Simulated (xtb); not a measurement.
xtb was given this input:
```
$ xtb mol.xyz --gfn 1 --chrg 1 --etemp 1000 --json

# file mol.xyz
4

Br    -0.89420503     1.58532861     0.04894498
C      0.00008981    -0.00042773     0.01522418
Br    -0.92646503    -1.56696295    -0.03942971
Br     1.82065466    -0.01829233    -0.01212513
```

Question: What does this run give for the total energy (a free energy at this electronic temperature), HOMO-LUMO gap, partial charges in atom order?

Answer: 
| Property | Result |
|---|---|
| total energy (a free energy at this electronic temperature) | -13.171527 Ha |
| HOMO-LUMO gap | 2.40 eV |
| partial charges in atom order | Br1 0.20, C2 0.39, Br3 0.20, Br4 0.20 |
